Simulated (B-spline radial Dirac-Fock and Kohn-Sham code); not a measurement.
**Characteristic X-ray lines: Ac⁴³⁺**

System: actinium as Ac⁴³⁺, configuration 1s2 2s2 2p6 3s2 3p6 3d10 4s2 4p6 4d10.

Input file task.json (cfg lists n, l and occupation; rrms is the nuclear radius in fm):

```json
{"items": [{
  "Z": 89,
  "q": 43,
  "cfg": [[1, 0, 2], [2, 0, 2], [2, 1, 6], [3, 0, 2], [3, 1, 6], [3, 2, 10], [4, 0, 2], [4, 1, 6], [4, 2, 10]],
  "A": 227,
  "rrms": 5.6697,
  "do": ["binding"]
}]}
```

Run with: `python xray_run.py task.json out`

Level of theory: ΔSCF Dirac-Fock with Breit, self-energy and vacuum polarisation, finite nucleus, configuration average; a radial finite-basis atomic code. A line energy is the difference of two single-hole energies; the list is a selection of electric-dipole transitions between resolved j subshells. Correlation and solid-state effects are left out.

```tsv
line	energy (keV)	wavelength (Å)
K-N3	106.089	0.11687
K-N2	105.859	0.11712
K-M3	102.864	0.12053
K-M2	102.111	0.12142
K-L3	90.878	0.13643
K-L2	87.667	0.14143
L1-N3	19.193	0.64597
L1-N2	18.963	0.65381
L2-N4	18.670	0.66409
L2-N1	18.037	0.68741
L1-M3	15.968	0.77646
L2-M4	15.736	0.78791
```

Values without a named source are computed, but for edge energies of neutral atoms, which are taken from tables.
